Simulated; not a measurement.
The numbers below are computed, except where a source is named.
All-electron atom: Mt in [Rn] 5f14 6d7 7s1 7p1 (a chosen configuration; the ground configuration is not known).

Level of theory: scalar-relativistic Kohn-Sham, BLYP, spin-polarised, spherical densities, finite nucleus; open shells are filled with parallel spins first (spin-orbit coupling, left out, can overturn this in heavy ions); Fermi nuclear charge, rms radius 6.02 fm (estimated from 0.836 A^(1/3) + 0.57 fm) (a radial shooting solver on a logarithmic mesh with Libxc functionals).

Energy parts (eV):
total: -1186163.90
kinetic: 1534208.44
electron-nucleus: -3128993.79
Hartree: 426286.04
exchange-correlation: -17664.59

Orbitals (lengths in bohr, moments of r in powers of bohr; r(90%) holds 90 % of the orbital's charge):
1s up: occ. 1; eigenvalue (eV) -178484.8; r(90%) 0.0196; <1/r> 174.5; <r^4> 7.404e-08
1s down: occ. 1; eigenvalue (eV) -178484.8; r(90%) 0.0196; <1/r> 174.5; <r^4> 7.404e-08
2s up: occ. 1; eigenvalue (eV) -35847.92; r(90%) 0.0685; <1/r> 41.22; <r^4> 9.186e-06
2s down: occ. 1; eigenvalue (eV) -35847.83; r(90%) 0.0685; <1/r> 41.22; <r^4> 9.186e-06
2p up: occ. 3; eigenvalue (eV) -27459.12; r(90%) 0.0708; <1/r> 30.22; <r^4> 0.00001057
2p down: occ. 3; eigenvalue (eV) -27459.03; r(90%) 0.0708; <1/r> 30.22; <r^4> 0.00001057
3s up: occ. 1; eigenvalue (eV) -9529.745; r(90%) 0.167; <1/r> 14.79; <r^4> 0.0003256
3s down: occ. 1; eigenvalue (eV) -9529.703; r(90%) 0.167; <1/r> 14.79; <r^4> 0.0003256
3p up: occ. 3; eigenvalue (eV) -7281.933; r(90%) 0.182; <1/r> 11.81; <r^4> 0.0004639
3p down: occ. 3; eigenvalue (eV) -7281.891; r(90%) 0.182; <1/r> 11.81; <r^4> 0.0004639
3d up: occ. 5; eigenvalue (eV) -5834.561; r(90%) 0.173; <1/r> 10.68; <r^4> 0.0003715
3d down: occ. 5; eigenvalue (eV) -5834.492; r(90%) 0.173; <1/r> 10.68; <r^4> 0.0003715
4s up: occ. 1; eigenvalue (eV) -2674.821; r(90%) 0.344; <1/r> 6.478; <r^4> 0.006120
4s down: occ. 1; eigenvalue (eV) -2674.735; r(90%) 0.344; <1/r> 6.478; <r^4> 0.006119
4p up: occ. 3; eigenvalue (eV) -1946.565; r(90%) 0.386; <1/r> 5.345; <r^4> 0.009645
4p down: occ. 3; eigenvalue (eV) -1946.485; r(90%) 0.386; <1/r> 5.345; <r^4> 0.009644
4d up: occ. 5; eigenvalue (eV) -1395.433; r(90%) 0.408; <1/r> 4.792; <r^4> 0.01174
4d down: occ. 5; eigenvalue (eV) -1395.340; r(90%) 0.408; <1/r> 4.792; <r^4> 0.01174
4f up: occ. 7; eigenvalue (eV) -871.8726; r(90%) 0.402; <1/r> 4.439; <r^4> 0.01092
4f down: occ. 7; eigenvalue (eV) -871.7839; r(90%) 0.402; <1/r> 4.439; <r^4> 0.01092
5s up: occ. 1; eigenvalue (eV) -670.9807; r(90%) 0.673; <1/r> 3.055; <r^4> 0.09089
5s down: occ. 1; eigenvalue (eV) -670.7843; r(90%) 0.673; <1/r> 3.055; <r^4> 0.09090
5p up: occ. 3; eigenvalue (eV) -430.7055; r(90%) 0.780; <1/r> 2.523; <r^4> 0.1633
5p down: occ. 3; eigenvalue (eV) -430.5280; r(90%) 0.780; <1/r> 2.523; <r^4> 0.1632
5d up: occ. 5; eigenvalue (eV) -233.0175; r(90%) 0.902; <1/r> 2.145; <r^4> 0.2888
5d down: occ. 5; eigenvalue (eV) -232.8333; r(90%) 0.901; <1/r> 2.146; <r^4> 0.2881
6s up: occ. 1; eigenvalue (eV) -114.2077; r(90%) 1.41; <1/r> 1.355; <r^4> 1.760
6s down: occ. 1; eigenvalue (eV) -113.4747; r(90%) 1.41; <1/r> 1.361; <r^4> 1.733
6p up: occ. 3; eigenvalue (eV) -53.0981; r(90%) 1.81; <1/r> 1.036; <r^4> 4.699
5f up: occ. 7; eigenvalue (eV) -51.9075; r(90%) 1.18; <1/r> 1.677; <r^4> 0.8776
6p down: occ. 3; eigenvalue (eV) -51.7505; r(90%) 1.80; <1/r> 1.044; <r^4> 4.590
5f down: occ. 7; eigenvalue (eV) -51.5407; r(90%) 1.18; <1/r> 1.682; <r^4> 0.8562
7s up: occ. 1; eigenvalue (eV) -10.2331; r(90%) 3.81; <1/r> 0.4858; <r^4> 91.86
7s down: occ. 0; eigenvalue (eV) -8.5014; r(90%) 3.96; <1/r> 0.4728; <r^4> 107.2
6d up: occ. 5; eigenvalue (eV) -8.4090; r(90%) 2.97; <1/r> 0.6666; <r^4> 35.48
6d down: occ. 2; eigenvalue (eV) -6.5278; r(90%) 3.05; <1/r> 0.6641; <r^4> 40.24
7p up: occ. 1; eigenvalue (eV) -2.2506; r(90%) 6.60; <1/r> 0.2921; <r^4> 834.7

The highest occupied level is 7p up at -2.251 eV. The configuration is held as typed, so some empty levels lie below it. The density falls to 0.001 e/bohr^3 at r = 4.82 bohr. Summed over all electrons, <r^2> = 93.12 bohr^2, which gives a Langevin (diamagnetic) susceptibility term of -73.8 x 10^-6 cm^3/mol.

The run behind this needed 0.53 s on one thread (processor not recorded).
